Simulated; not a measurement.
Input file for the program: R-BLYP/def2-TZVPP on As4S4 (SMILES S1[As]2S[As]3S[As]1[As]3S2).

Input:
```yaml
crystal:
  periodic: [false, false, false]
  atoms:
    - {symbol: As, position_ang: [-0.45966958, -1.50048647, -1.43744024]}
    - {symbol: S, position_ang: [-0.46119242, 0.64183937, -2.24534442]}
    - {symbol: S, position_ang: [1.60834020, -1.48695460, -0.49729681]}
    - {symbol: S, position_ang: [-1.88246505, -1.18666912, 0.30551879]}
    - {symbol: As, position_ang: [-1.38136037, 0.76977047, 1.32943056]}
    - {symbol: S, position_ang: [0.59766477, 0.41828523, 2.44205176]}
    - {symbol: As, position_ang: [0.05278501, 1.85878516, -0.46555460]}
    - {symbol: As, position_ang: [1.92589744, 0.48532996, 0.56873496]}
basis:
  gaussian:
    orbitals: def2-TZVPP
hamiltonian:
  xc: {name: BLYP}
scf: {lower_state_search: off}
```

It printed:

```
WARN dft: RAYON_NUM_THREADS=8 ignored (pool sized by the plan → 8); use --threads N
Functional definition: BLYP
these checks for a lower state are left out or cut short: stability, starts, cluster_reference, orbital_swaps, neighbouring_geometries, increment
integrals: 0.94 GiB planned
2628 factors; their error is unknown
mean field: 3.85 GiB planned
mean field evaluation 1: about -286715.5471 eV, gradient 4.8e1 eV
mean field evaluation 2: about -286699.8147 eV, gradient 9.4e1 eV
mean field evaluation 4: about -286719.0478 eV, gradient 1.2e1 eV
mean field evaluation 8: about -286719.4606 eV, gradient 2.1e-1 eV
mean field evaluation 16: about -286719.4342 eV, gradient 4.1e-3 eV
mean field -286719.43422483 eV, -10536.7448623499 hartree, gradient 4.2e-6 eV, S^2 0.000000; 0 other end points of the search recorded, 0 dependent functions left out
reference -286719.43459713 eV, -10536.7448760317 hartree; 98, 98 occupied and 262, 262 virtual orbitals, 2628 factors
Total energy: -286719.43459713 eV, -10536.7448760317 hartree
Checks for a lower state left out: stability, starts, cluster_reference, orbital_swaps, neighbouring_geometries, increment
```

The run converged.

Cost: about 20 core-seconds (a rough figure).
